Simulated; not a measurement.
All-electron atom: At14+ in [Kr] 4d10 4f14 5s2 5p5 5d3 6p1 (not the ground configuration).

Calculated with a radial shooting solver on a logarithmic mesh with Libxc functionals: scalar-relativistic Kohn-Sham, SCAN, spin-polarised, spherical densities, finite nucleus; open shells are filled with parallel spins first (spin-orbit coupling, left out, can overturn this in heavy ions); meta-GGA in the generalised Kohn-Sham scheme; Fermi nuclear charge, rms radius 5.5391 fm.

Energy parts (eV):
part                       energy
total                  -620295.07
kinetic                 708460.90
electron-nucleus      -1534291.23
Hartree                 216475.62
exchange-correlation    -10940.36

Orbitals (lengths in bohr, moments of r in powers of bohr; <r^-3> diverges for s and p1/2):
| orbital | occ. | eigenvalue (eV) | <r^-3> |
|---|---|---|---|
| 1s up | 1 | -96252.81 | - |
| 1s down | 1 | -96252.49 | - |
| 2s up | 1 | -17714.55 | - |
| 2s down | 1 | -17713.94 | - |
| 2p up | 3 | -15109.29 | 34200 |
| 2p down | 3 | -15108.57 | 34200 |
| 3s up | 1 | -4546.409 | - |
| 3s down | 1 | -4546.000 | - |
| 3p up | 3 | -3803.445 | 8057 |
| 3p down | 3 | -3802.938 | 8057 |
| 3d up | 5 | -3078.208 | 952.6 |
| 3d down | 5 | -3077.479 | 952.5 |
| 4s up | 1 | -1287.282 | - |
| 4s down | 1 | -1286.214 | - |
| 4p up | 3 | -1042.331 | 2032 |
| 4p down | 3 | -1041.359 | 2028 |
| 4d up | 5 | -768.4649 | 215.8 |
| 4d down | 5 | -767.2334 | 215.9 |
| 4f up | 7 | -469.8871 | 45.86 |
| 4f down | 7 | -468.3557 | 46.04 |
| 5s up | 1 | -450.2654 | - |
| 5s down | 1 | -443.1110 | - |
| 5p up | 3 | -374.0686 | 477.1 |
| 5p down | 2 | -366.4455 | 483.5 |
| 5d up | 3 | -283.6410 | 45.65 |
| 6p up | 1 | -189.4028 | 164.1 |

The highest occupied level is 6p up at -189.40 eV. The density falls to 0.001 e/bohr^3 at r = 2.56 bohr. Spin moment in Bohr magnetons: 5.

Empty levels of this run are not shown, since the potential may be unsettled where no density lies.

Cost: the run behind this took 0.2 s of wall time on one thread (processor not recorded).
